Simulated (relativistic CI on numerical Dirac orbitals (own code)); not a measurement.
**Electric-dipole transitions in Cn XCV**

Calculated at this level of theory: Dirac-Coulomb-Breit CI, separate exchange-only KLI orbitals for each configuration, QED by a radiative potential, unscaled Slater integrals (own radial code, finite nucleus).

CI space (outside the closed core [Ne]): 3s2 3p6, 3s2 3p5 3d, 3s 3p6 3d, 3s2 3p5 4s, 3s2 3p5 4p, 3s2 3p5 4d, 3s2 3p5 4f, 3s 3p6 4s, 3p6 3d2, 3p5 3d3, 3p5 3d2 4s, 3p5 3d2 4p, 3p5 3d2 4d, 3p5 3d2 4f, 3p6 3d 4s, 3p5 3d 4s2, 3p5 3d 4s 4p, 3p5 3d 4s 4d, 3p5 3d 4s 4f. Double excitations out of closed p, d and f shells are left out; levels of such configurations are missing from the list, as are those of other unlisted configurations, and high levels can miss mixing partners.

| λ vac (Å) | Lower | Upper | A (s⁻¹) | E lower (Ry) | E upper (Ry) |
| --- | --- | --- | --- | --- | --- |
| 1.6673 | 3s2 3p6 1S_0 [1] | 3s2 3p5 4d 1P°_1 [32] | 1.27e+15 | 0.000 | 546.560 |
| 1.7274 | 3s2 3p5 3d 3F°_2 [10] | 3s2 3p5 4f 3G_3 [135] | 1.30e+15 | 246.398 | 773.944 |
| 1.7306 | 3s2 3p5 3d 3P°_0 [2] | 3s2 3p5 4f 3D_1 [34] | 6.62e+14 | 30.326 | 556.890 |
| 1.7313 | 3s2 3p5 3d 3F°_3 [4] | 3s2 3p5 4f 3F_3 [38] | 2.62e+14 | 31.957 | 558.306 |
| 1.7324 | 3s2 3p5 3d 3P°_1 [3] | 3s2 3p5 4f 3D_2 [37] | 8.05e+14 | 31.907 | 557.935 |
| 1.7334 | 3s2 3p5 3d 3D°_2 [5] | 3s2 3p5 4f 3F_3 [38] | 1.03e+15 | 32.609 | 558.306 |
| 1.7336 | 3s2 3p5 3d 3F°_3 [4] | 3s2 3p5 4f 3G_4 [36] | 1.29e+15 | 31.957 | 557.613 |
| 1.7347 | 3s2 3p5 3d 3D°_2 [5] | 3s2 3p5 4f 3D_2 [37] | 4.57e+14 | 32.609 | 557.935 |
| 1.7358 | 3s2 3p5 3d 3P°_1 [3] | 3s2 3p5 4f 3D_1 [34] | 6.23e+14 | 31.907 | 556.890 |
| 1.7410 | 3s2 3p5 3d 3D°_1 [11] | 3s2 3p5 4f 3F_2 [136] | 1.15e+15 | 251.417 | 774.819 |
| 1.8414 | 3s2 3p5 3d 3F°_4 [6] | 3s2 3p5 4f 3F_4 [42] | 1.37e+14 | 69.902 | 564.781 |
| 1.8421 | 3s2 3p5 3d 3P°_2 [14] | 3s2 3p5 4f 3D_3 [137] | 1.24e+15 | 285.668 | 780.349 |
| 1.8428 | 3s2 3p5 3d 1D°_2 [7] | 3s2 3p5 4f 1D_2 [43] | 2.18e+14 | 70.703 | 565.214 |
| 1.8437 | 3s2 3p5 3d 3F°_3 [15] | 3s2 3p5 4f 3G_4 [138] | 1.29e+15 | 286.247 | 780.507 |
| 1.8462 | 3s2 3p5 3d 3F°_4 [6] | 3s2 3p5 4f 3G_5 [40] | 1.29e+15 | 69.902 | 563.492 |
| 1.8466 | 3s2 3p5 3d 1D°_2 [7] | 3s2 3p5 4f 1F_3 [41] | 1.07e+15 | 70.703 | 564.198 |
| 1.8494 | 3s2 3p5 3d 3D°_3 [8] | 3s2 3p5 4f 3F_4 [42] | 1.15e+15 | 72.034 | 564.781 |
| 1.8515 | 3s2 3p5 3d 3D°_3 [8] | 3s2 3p5 4f 1F_3 [41] | 2.30e+14 | 72.034 | 564.198 |
| 1.8615 | 3s2 3p5 3d 1P°_1 [9] | 3s2 3p5 4f 1D_2 [43] | 1.03e+15 | 75.687 | 565.214 |
| 2.1663 | 3s2 3p6 1S_0 [1] | 3s2 3p5 4s 1P°_1 [19] | 2.98e+14 | 0.000 | 420.661 |
| 2.2769 | 3s2 3p5 3d 3F°_3 [4] | 3s2 3p5 4p 3D_2 [21] | 1.21e+14 | 31.957 | 432.184 |
| 3.6178 | 3p6 3d2 1G_4 [50] | 3p5 3d3 1F°_3 [152] | 1.65e+14 | 597.431 | 849.318 |
| 3.6245 | 3s2 3p6 1S_0 [1] | 3s2 3p5 3d 3D°_1 [11] | 1.72e+14 | 0.000 | 251.417 |
| 3.6319 | 3p6 3d2 1G_4 [50] | 3p5 3d3 1G°_4 [149] | 1.97e+14 | 597.431 | 848.335 |
| 3.6419 | 3p6 3d2 3F_4 [73] | 3p5 3d3 3G°_5 [165] | 1.59e+14 | 635.151 | 885.369 |
| 3.6787 | 3s2 3p5 3d 1D°_2 [7] | 3s 3p6 3d 1D_2 [17] | 1.15e+14 | 70.703 | 318.416 |
| 3.6926 | 3s2 3p5 4s 3P°_2 [18] | 3s 3p6 4s 3S_1 [92] | 2.54e+14 | 420.096 | 666.878 |
| 3.6941 | 3s2 3p5 3d 3F°_3 [4] | 3s 3p6 3d 3D_2 [13] | 2.07e+14 | 31.957 | 278.638 |
| 3.6962 | 3s2 3p5 3d 3F°_4 [6] | 3s 3p6 3d 3D_3 [16] | 1.90e+14 | 69.902 | 316.444 |
| 3.6986 | 3s2 3p5 3d 3D°_3 [8] | 3s 3p6 3d 1D_2 [17] | 9.16e+13 | 72.034 | 318.416 |
| 3.7039 | 3s2 3p5 3d 3D°_2 [5] | 3s 3p6 3d 3D_2 [13] | 7.23e+13 | 32.609 | 278.638 |
| 3.7084 | 3s2 3p5 3d 3P°_1 [3] | 3s 3p6 3d 3D_1 [12] | 1.20e+14 | 31.907 | 277.640 |
| 3.7190 | 3s2 3p5 3d 3D°_2 [5] | 3s 3p6 3d 3D_1 [12] | 1.21e+14 | 32.609 | 277.640 |
| 3.7284 | 3s2 3p5 3d 3D°_3 [8] | 3s 3p6 3d 3D_3 [16] | 7.90e+13 | 72.034 | 316.444 |
| 3.7543 | 3s2 3p5 3d 1P°_1 [9] | 3s 3p6 3d 1D_2 [17] | 8.33e+13 | 75.687 | 318.416 |
| 9.1948 | 3s2 3p5 4p 3P_1 [20] | 3s2 3p5 4d 3D°_2 [29] | 1.59e+13 | 432.018 | 531.124 |
| 9.2103 | 3s2 3p5 4p 3D_2 [21] | 3s2 3p5 4d 3D°_2 [29] | 1.59e+13 | 432.184 | 531.124 |
| 9.2438 | 3s2 3p5 4p 3P_1 [20] | 3s2 3p5 4d 3P°_1 [28] | 2.64e+13 | 432.018 | 530.599 |
| 9.2599 | 3s2 3p5 4p 3D_2 [21] | 3s2 3p5 4d 3F°_3 [27] | 3.14e+13 | 432.184 | 530.595 |
| 9.4329 | 3s2 3p5 4s 3P°_2 [18] | 3s2 3p5 4p 3P_2 [24] | 1.58e+13 | 420.096 | 516.701 |
| 9.4884 | 3s2 3p5 4s 1P°_1 [19] | 3s2 3p5 4p 3P_2 [24] | 1.56e+13 | 420.661 | 516.701 |
| 9.5103 | 3s2 3p5 4s 3P°_2 [18] | 3s2 3p5 4p 3D_3 [22] | 3.13e+13 | 420.096 | 515.915 |
| 9.5667 | 3s2 3p5 4s 1P°_1 [19] | 3s2 3p5 4p 1P_1 [23] | 2.56e+13 | 420.661 | 515.915 |
| 12.040 | 3s2 3p6 1S_0 [1] | 3s2 3p5 3d 1P°_1 [9] | 8.96e+12 | 0.000 | 75.687 |
| 30.114 | 3s2 3p5 4p 3D_3 [22] | 3s2 3p5 4d 3F°_4 [30] | 1.27e+12 | 515.915 | 546.176 |

Terms are leading LS components. Brackets give the number of a level in order of energy, since labels repeat. The list gives strong lines, with weight on those to low levels, without lines whose two gauges differ by over a factor of 2.5, among the lowest 200 of 1944 levels, so that lines to higher ones, which can be the strongest, are missing. Levels whose partners in the same complex of configurations lie outside the list can be far off, and so can their lines. Rates are taken at the computed energies, electric ones in the length gauge.

At this charge energies of transitions that change n are usually good to better than 1 %, and those within a shell (Δn = 0) to a few per cent.

**Question.** From the table, what is the radiative lifetime of 3s 3p6 3d 1D_2?

**Answer.** The listed rates from this level add up to about 2.90e+14 s⁻¹, 100 % of its decay; with all channels τ = 3.44e-15 s.

LS names give the leading component of a level, which can be under half, so a name can repeat, a term be missing and a line seem to break the LS rules.

The run behind this needed 1.6 s (wall time) on one thread of Arm Neoverse V2. The host was shared with other jobs, which can slow a run.
